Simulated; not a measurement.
Values are calculated unless marked as measured or tabulated.
The platinum ion Pt2+, 76 electrons, occupied as [Kr] 4d10 4f14 5s2 5p5.5 5d8 5f0.5 (fractional occupations, a model configuration).

Level of theory: scalar-relativistic Kohn-Sham, r2SCAN, spin-unpolarised, spherical densities, finite nucleus; meta-GGA in the generalised Kohn-Sham scheme; Fermi nuclear charge, rms radius 5.427 fm (a radial shooting solver on a logarithmic mesh with Libxc functionals).

Energy parts (eV):
| part | energy |
|---|---|
| total | -500942.14 |
| kinetic | 558448.07 |
| electron-nucleus | -1242645.88 |
| Hartree | 192883.16 |
| exchange-correlation | -9627.49 |

Orbitals (lengths in bohr, moments of r in powers of bohr; <r^-3> diverges for s and p1/2; r(max) is where P^2 peaks):
orbital  occ.  eigenvalue (eV)       <r^4>   <r^-3>   r(max)
1s          2        -78524.46   4.525e-07        -  0.01062
2s          2        -13845.35  0.00006662        -  0.06120
2p          6        -12001.95  0.00005373    24250  0.05059
3s          2        -3283.814    0.002409        -   0.1724
3p          6        -2744.537    0.002639     5533   0.1716
3d         10        -2158.100    0.002037    689.8   0.1400
4s          2        -733.3159     0.05452        -   0.3899
4p          6        -555.6902     0.07270     1317   0.4099
4d         10        -338.6920      0.1020    143.4   0.4182
4f         14         -98.0066      0.2188    27.13   0.3861
5s          2        -130.4247       1.506        -   0.8691
5p        5.5         -83.6943       2.762    217.2   0.9752
5d          8         -30.4391       11.77    13.97    1.226
5f        0.5          -5.4099        2899  0.03334    5.676

The highest occupied level is 5f at -5.410 eV. Summed over all electrons, <r^2> = 61.81 bohr^2, which gives a Langevin (diamagnetic) susceptibility term of -49 x 10^-6 cm^3/mol. The electron density at the nucleus is 2.116e+06 e/bohr^3 (large components only).

Cost: the calculation behind this needed 0.13 s of wall time on one thread (processor not recorded).
